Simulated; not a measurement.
The gradient vanishes at this geometry of [Si(OH)4]+ (point group Cs).

```xyz
9

O     -0.1652    -0.0683     1.5939
Si    -0.1293    -0.1753     0.0170
O      1.4295    -0.0197    -0.5864
O     -0.3973     1.3105    -0.7166
O     -0.9392    -1.3531    -0.6404
H     -0.6336    -0.6570     2.1929
H      2.1385     0.3886    -0.0583
H     -0.2738     2.1449    -0.2300
H     -1.0296    -1.5707    -1.5723
```
Charge +1, spin multiplicity 2.

**Question.** Minimum or saddle, according to PBE0/def2-TZVP, unrestricted?

**Answer.** Minimum. Harmonic wavenumbers (cm⁻¹): 163, 252, 281, 290, 307, 318, 326, 477, 524, 606, 676, 721 (the lowest ones). Another start of this set ends 1.14 kcal/mol lower at this level (four-coordinate with largest angles of 124° and 112°; that end against this one: another conformation, H–O–Si–O torsions 29/32/82° against 0/20/47/92°; C2). At this point <S²> = 0.76.
